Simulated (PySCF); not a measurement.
Ge(H)(Et)2(NH2), SMILES C[CH2][GeH]([NH2])[CH2]C (GFN2-xTB optimised geometry):

```
19

Ge    -0.530    -0.117     0.000
N     -1.277     1.553     0.000
C     -1.296    -1.071    -1.568
C     -2.817    -1.113    -1.542
C      1.480    -0.117     0.000
C      2.079    -1.503     0.182
H     -1.030    -0.712     1.302
H     -1.015     2.157     0.766
H     -1.174     2.078    -0.858
H     -0.902    -2.088    -1.601
H     -0.956    -0.573    -2.479
H     -3.222    -0.104    -1.511
H     -3.208    -1.619    -2.424
H     -3.166    -1.641    -0.658
H      1.832     0.316    -0.939
H      1.830     0.539     0.799
H      1.790    -2.157    -0.638
H      3.166    -1.454     0.214
H      1.728    -1.950     1.110
```

Computed with B3LYP/def2-SVP (PySCF 2.14.0).

What are the frontier orbital energies and the dipole moment?

HOMO-2 -8.25 eV, HOMO-1 -7.58 eV, HOMO -6.30 eV, LUMO 1.16 eV, LUMO+1 1.38 eV; dipole moment 1.36 D.

On the same geometry PBE/def2-SVP (PySCF 2.14.0) gives HOMO-2 -7.11 eV, HOMO-1 -6.52 eV, HOMO -5.14 eV, LUMO 0.60 eV, LUMO+1 0.85 eV; dipole moment 1.33 D.

Meta-Löwdin charges at B3LYP/def2-SVP: Ge1 0.72, N2 -0.65, C3 -0.35, C4 -0.27, C5 -0.37, C6 -0.27, H7 -0.11, H8 0.20, H9 0.20, H10 0.09, H11 0.09, H12 0.10, H13 0.09, H14 0.09, H15 0.09, H16 0.09, H17 0.09, H18 0.09, H19 0.09.
